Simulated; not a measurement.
Compare A (`BSCB[SiH3]`) with its isomer B (`BS[SiH2]BC`).

Program: an electronic-structure code. Geometries: PBE0-D4/def2-TZVP. ΔE: electronic, gas phase. CCSD(T)/CBS adds triple-zeta CCSD(T) − MP2 to the extrapolated MP2 energy (def2 sets, frozen cores). Functionals use def2-TZVPP. B3LYP here is the variant with VWN-RPA as its local correlation; programs differ in this. Each species was taken in one conformer, which may not be the lowest.

**Question.** Which isomer does CCSD(T)/CBS put lower? Give the gap. (Estimate.)

**Answer.** The calculation gave: B, by 24.6 kcal/mol.

**Question.** Give E(B) − E(A) in kcal/mol with PBE-D4, CCSD(T)/def2-TZVPP, CCSD/def2-TZVPP, PBE0-D4, r2SCAN-D4, B2PLYP, B3LYP. (Estimate.)

**Answer.** Computed: PBE-D4 -23.9, CCSD(T)/def2-TZVPP -24.2, CCSD/def2-TZVPP -24.3, PBE0-D4 -24.6, r2SCAN-D4 -25.0, B2PLYP -24.4, B3LYP -23.9. None reverses the order clearly.

Largest T1 diagnostic: 0.014.

Wall times of runs on species here (13 atoms): PBE-D4/def2-TZVPP single point (2 runs), 2.6 to 5.5 s each; CCSD(T)/def2-TZVPP single point (2 runs), 2.6 to 5.5 min each. They ran on 4 threads of Arm Neoverse N1 or Arm Neoverse V2. The hosts were shared, and the program was a development build.
